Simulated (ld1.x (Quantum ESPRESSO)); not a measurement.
## Transferability test, TM potential for neptunium

- Element: Np
- Generator: ld1.x (Quantum ESPRESSO) 7.5
- Type: norm-conserving Troullier–Martins (Kleinman–Bylander form)
- Functional: LDA (PZ)
- Relativity: fully relativistic
- Frozen core: [Xe] 4f14
- Valence charge: 25
- Reference configuration: 5d10 5f4 6s2 6p6 6d1 7s2 7p0
- Partial waves: 6s (bound): rc 1.35 bohr; 6p (bound): rc 2.10 bohr; 5d (bound): rc 1.30 bohr; 5f (bound): rc 1.80 bohr
- Local potential: all-electron potential smoothed inside 1.90 bohr (lloc = -2)
- Core correction: none

Open shells are filled in proportion to 2j + 1 (rel_dist='average').

Occupied shells without a wave of their own: 6d, 7s. They enter only through the test configuration that unscreens the potential.

Energies are relative to the spin-unpolarised reference configuration 5d10 5f4 6s2 6p6 6d1 7s2 7p0; without spin polarisation the order of configurations can differ from experiment. The frozen-core shift is the all-electron ΔE with the core orbitals held at their reference shape minus the fully relaxed ΔE.

| valence configuration | charge | ΔE all-electron (eV) | error AE − PS (meV) | frozen-core shift (meV) |
| --- | --- | --- | --- | --- |
| 5d10 5f4 6s2 6p6 6d1 7s1 7p0 | +1 | 7.053 | +239 | +0.2 |
| 5d10 5f5 6s2 6p6 6d1 7s0 7p0 | +1 | 7.787 | +220 | +2.7 |
| 5d10 5f4 6s2 6p6 6d1 7s1 7p1 | 0 | 3.301 | +150 | 0.0 |
| 5d10 5f5 6s2 6p6 6d0 7s2 7p0 | 0 | -0.789 | +701 | +3.0 |
| 5d10 5f3 6s2 6p6 6d0 7s0 7p0 | +4 | 72.317 | +4505 | +8.0 |

Task: What are ΔE and the potential's error for 5d10 5f4 6s2 6p6 6d0 7s0 7p0?

Result: ΔE = 38.164 eV all-electron; the error (AE − PS) is +3058 meV.

Task: What are ΔE and the potential's error for 5d10 5f4 6s2 6p6 6d1 7s0 7p0?

Result: ΔE = 19.608 eV all-electron; the error (AE − PS) is +643 meV.

Levels in the configuration 5d10 5f5 6s2 6p6 6d0 7s2 7p0:

```json
{"level": "5d j=3/2", "all-electron (eV)": "-105.528", "pseudo (eV)": "-104.805"}
{"level": "5d j=5/2", "all-electron (eV)": "-96.787", "pseudo (eV)": "-96.067"}
{"level": "5f j=5/2", "all-electron (eV)": "-1.990", "pseudo (eV)": "-1.355"}
{"level": "5f j=7/2", "all-electron (eV)": "-1.114", "pseudo (eV)": "-0.490"}
{"level": "6s j=1/2", "all-electron (eV)": "-47.205", "pseudo (eV)": "-46.527"}
{"level": "6p j=1/2", "all-electron (eV)": "-29.068", "pseudo (eV)": "-28.390"}
{"level": "6p j=3/2", "all-electron (eV)": "-19.809", "pseudo (eV)": "-19.199"}
{"level": "7s j=1/2", "all-electron (eV)": "-4.035", "pseudo (eV)": "-3.662"}
```

These tests converged, but a pseudo level misses the all-electron one widely, so the file describes the atom poorly there or has found another state: 5d10 5f4 6s2 6p6 6d1 7s1 7p0: 6d by 1.7 eV; 5d10 5f4 6s2 6p6 6d1 7s0 7p0: 6d by 2.2 eV; 5d10 5f4 6s2 6p6 6d0 7s0 7p0: empty 6d by 3.2 eV; 5d10 5f4 6s2 6p6 6d1 7s1 7p1: 6d by 1.5 eV; 5d10 5f3 6s2 6p6 6d0 7s0 7p0: empty 6d by 4.1 eV. The 6d, 7s levels have no wave, so the channel is fitted at the deeper level alone: the likely source of the large errors.

An occupied level of the Bessel-basis test differs from the generator's by 0.31 Ry, so cutoffs and ghosts were not judged. The potential misses its own reference levels by up to 1.2 eV, so it is not fit for use.

Run time: the run behind this took 5.2 s (wall time) on one thread (processor not recorded).
